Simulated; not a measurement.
Correlation energies from several functionals, in hartree. Species: Br2+ [Ar] 3d10 4s2 4p3; B+ [He] 2s2; No2+ [Rn] 5f14; Sb [Kr] 4d10 5s2 5p3. Calculated with a radial shooting solver on a logarithmic mesh with Libxc functionals: non-relativistic Kohn-Sham, PBE, spin-polarised, spherical densities, point nucleus. Every spin shell is full or empty, so the densities are truly spherical. Functionals are evaluated on that one density, not self-consistently.

| functional | Br2+ | B+ | No2+ | Sb |
|---|---|---|---|---|
| PW92 | -3.0374 | -0.25217 | -10.912 | -4.8336 |
| PZ | -3.0315 | -0.25197 | -10.926 | -4.8305 |
| Wigner | -1.6903 | -0.19358 | -5.4573 | -2.6493 |
| Chachiyo | -2.9919 | -0.24653 | -10.803 | -4.7689 |
| PBE | -1.6090 | -0.091891 | -6.5833 | -2.7024 |
| PBEsol | -1.8425 | -0.11270 | -7.3222 | -3.0585 |
| LYP | -1.6039 | -0.10693 | -5.6083 | -2.5542 |
| P86 | -1.8308 | -0.10104 | -7.3593 | -3.0653 |
| PW91 | -1.7508 | -0.10277 | -7.0393 | -2.9194 |
| AM05 | -2.8080 | -0.22108 | -10.341 | -4.5055 |
| OP (B88) | -1.5432 | -0.11254 | -5.5386 | -2.4749 |
| TPSS | -1.6123 | -0.093528 | -6.5795 | -2.7029 |
| r2SCAN | -1.6274 | -0.091379 | -6.6479 | -2.7166 |
| B95 | -1.9432 | -0.10625 | -8.2393 | -3.2835 |
| Tao-Mo | -1.5377 | -0.070574 | -6.4668 | -2.6092 |

Cost: 4 timed runs behind this took 0.08 to 0.3 s of wall time each, on one thread (processor not recorded).
